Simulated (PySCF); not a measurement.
Bonds: Ru1-C2, Ru1-C3, Ru1-C4, Ru1-C5, Ru1-C6, Ru1-C12, Ru1-C14, Ru1-C16, C2-C3, C2-C6, C3-C4, C4-C5, C5-C6, C12-O13, C14-O15, C16-C17, C16-C25, C17-F18, C17-C19, C19-F20, C19-C21, C21-F22, C21-C23, C23-F24, C23-C25, C25-F26. C2 carries H7; C3 carries H8; C4 carries H9; C5 carries H10; C6 carries H11.

Geometry: PBE0-D3(BJ)/def2-SVP; GIAO absolute shieldings from PySCF 2.14, gas phase, scalar relativity only through the core potential, averaged over equivalent atoms.

At B3LYP/pcSseg-1 (def2-TZVP on Ru) (405 basis functions, 6.3 min wall time (13 min CPU) on 2 threads of an Intel Xeon Platinum 8259CL, shared host):
```tsv
atoms	σ (ppm)
C12/C14	-44.9
C17/C25	22.3
C21	32.2
C19/C23	32.8
C16	54.4
C2/C3/C4/C5/C6	86.3
H7/H8/H9/H10/H11	26.37
O13/O15	-84.8
F18/F26	283.4
F22	343.7
F20/F24	347.2
```

Problem. Predict the values at PBE0/pcSseg-1 (def2-TZVP on Ru) on the same geometry.

Solution. 
| atoms | σ at PBE0/pcSseg-1 (def2-TZVP on Ru) | change |
| --- | --- | --- |
| C12/C14 | -39.6 | +5.3 |
| C17/C25 | 29.3 | +7.0 |
| C21 | 38.9 | +6.7 |
| C19/C23 | 39.7 | +6.9 |
| C16 | 62.6 | +8.2 |
| C2/C3/C4/C5/C6 | 92.3 | +6.0 |
| H7/H8/H9/H10/H11 | 26.18 | -0.19 |
| O13/O15 | -83.1 | +1.7 |
| F18/F26 | 285.2 | +1.8 |
| F22 | 345.8 | +2.1 |
| F20/F24 | 349.8 | +2.6 |

The largest change is at C16 (carbon bonded to 2 C, Ru). Cost: 405 basis functions, 8.3 min wall time (17 min CPU) on 2 threads of an Intel Xeon Platinum 8259CL, shared host. The order of the carbon signals is the same at both levels.

Ru is described by an effective core potential, so it has no shielding of its own here; spin–orbit effects on the atoms bonded to it, which can be large, are absent, and the values of these neighbours are rough. The averaged C atoms aren't alike in the static structure (σ from 67 to 95 ppm); the average presumes fast exchange among these sites.
